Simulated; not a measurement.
# A rate constant, worked out

An elementary step of SiH2Cl2O2, singlet (SiH₂Cl₂O₂ ([OH][Si]([OH])([Cl])[Cl]) → SiCl₂O ([O][Si]([Cl])[Cl]) + H₂O (still joined by a long Si–O bond); Si–O, O–H broken or loosened, O–H formed or tightened). The start structure is the reactant molecule, and the electronic barrier above it is 2.368 eV by CCSD(T) at an estimated basis limit (MP2 extrapolated from triple and quadruple zeta, plus CCSD(T) − MP2 in triple zeta). Computed with an electronic-structure code (basis: def2-TZVPP and def2-QZVPP); correlated methods freeze the cores. Extrapolation: Hartree–Fock as exp(−7.88 √X), correlation as X^−2.97. Harmonic wavenumbers at PBE0-D4/def2-TZVP, in cm⁻¹:

Start: 127, 166, 209, 267, 277, 303, 333, 506, 605, 817, 827, 928, 1012, 3915, 3923.

Saddle: 774i, 164, 185, 257, 269, 430, 484, 548, 599, 785, 838, 1180, 1379, 2309, 3821.

(1) Work out the transition-state-theory rate constant at 700 K from these numbers alone (harmonic vibrations; rotation, path degeneracy and anharmonicity left out), and the Wigner tunnelling factor. Use 1 cm⁻¹ = 1.2398 × 10⁻⁴ eV and k_B = 8.617 × 10⁻⁵ eV/K.

The T1 diagnostic stays at or below 0.014.

## Answers

(1) Zero-point energies, half the sums: start 14215/2 cm⁻¹ = 0.8812 eV; saddle, real modes only, 13248/2 cm⁻¹ = 0.8213 eV.
Barrier with zero-point energy: 2.368 + 0.8213 − 0.8812 = 2.3081 eV.
k_BT = 0.06032 eV, so the barrier is 38.26 k_BT.
Vibrational partition functions from the zero-point level, ln q = −Σ ln(1 − exp(−hν/k_BT)): start 8.410, saddle 6.462.
k = (k_BT/h) exp(ln q‡ − ln q) exp(−E0/k_BT), with log₁₀(k_BT/h in s⁻¹) = 13.16: log₁₀ k = 13.16 + (-1.948 − 38.26)/2.3026 = -4.30, so k ≈ 5 × 10^(-5) s⁻¹.
Wigner factor: 1 + (hν‡/k_BT)²/24 = 1 + (1.59)²/24 = 1.11. A change of 1 kcal/mol (0.043 eV) in the barrier would change k by a factor of 2.1 at this temperature.

Labels in which every atom is bracketed show which atoms are joined, not bond orders.

For scale, one of the runs: CCSD(T)/def2-TZVPP, 216 basis functions, launched by `dft run in.yaml --threads 4 --pin off --events-out ev --progress --plain --max-ram 9574MiB`. Hardware: 4 CPU threads of an Arm Neoverse V1, shared host. Wall time 86 s; peak host memory 3 GiB.
